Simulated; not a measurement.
Reactions of C$_{2}$H$_{8}$S$_{2}$Si, SMILES `C[Si](C)(S)S`.

Isolated molecules relaxed with PBE0-D4/def2-TZVP; ΔE leaves out vibrations. CCSD(T)/CBS is the MP2 limit (def2-TZVPP, def2-QZVPP) plus CCSD(T) − MP2 in def2-TZVPP, frozen cores. This one scheme is used for every species. DFT in def2-TZVPP. Scalar relativity is left out up to krypton. Each species was taken in one conformer, which may not be the lowest.

| reaction | ωB97M-V (kcal/mol) | B2PLYP (kcal/mol) | PBE0-D4 (kcal/mol) | CCSD(T)/CBS(def2) (kcal/mol) |
| --- | --- | --- | --- | --- |
| `C[Si](C)(S)S` + HCl → `C[Si](C)(S)Cl` + H₂S | -11.1 | -11.2 | -9.9 | -10.3 |
| `C[Si](C)(S)S` + `CO[SiH](O)Cl` → `CO[SiH](Cl)OC` + `C[SiH](S)S` | 25.4 | 24.1 | 25.3 | 25.8 |
| `C[Si](C)(S)S` + `c1cc[nH]c1` → `Cn1cccc1` + `C[SiH](S)S` | 16.1 | 14.5 | 15.4 | 15.7 |
| `C[Si](C)(S)S` + `[SH][Zn][SH]` → `C[S][Zn][SH]` + `C[SiH](S)S` | 18.0 | 16.6 | 17.2 | 17.7 |

Largest T1 diagnostic: 0.014, for `[SH][Zn][SH]`.

Wall times of runs on species here: PBE0-D4/def2-TZVP vibrational analysis (9 runs), 1.5 s to 4 min each. They ran on 2 to 4 threads of various AMD EPYC and Arm Neoverse processors (where recorded). Some shared hosts; development build.
